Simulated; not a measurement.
Question: These are the eigenvalues of the occupied orbitals of an atom or ion with whole-number occupations (eV). Method: scalar-relativistic Kohn-Sham, SCAN, spin-unpolarised, spherical densities, finite nucleus; meta-GGA in the generalised Kohn-Sham scheme; Fermi nuclear charge, rms radius of each element as measured or else 0.836 A^(1/3) + 0.57 fm; computed with a radial shooting solver on a logarithmic mesh with Libxc functionals.

orbital  eigenvalue
1s        -192329.9
2s        -39194.21
2p        -29443.55
3s        -10516.79
3p        -7910.293
3d        -6322.601
4s        -3007.384
4p        -2163.115
4d        -1556.446
4f        -994.4439
5s        -775.7097
5p        -496.3663
5d        -275.1526
6s        -134.9024
5f         -73.1110
6p         -61.3043
7s          -9.5171
6d          -8.3526

Which element is it, and in what charge state? The configuration may be excited.

Answer: Z = 112, copernicium, charge 0: Cn in [Rn] 5f14 6d10 7s2. The list shows which subshells hold electrons but not how many an open one holds; the 1s level, -7068 hartree, gives Z - s = 118.9 by -(Z - s)^2/2, which with screening and relativity narrows Z to a few neighbours, and the depths of the outer levels then fix element, charge and occupations together.

The calculation behind this needed 0.23 s of wall time on one thread (processor not recorded).
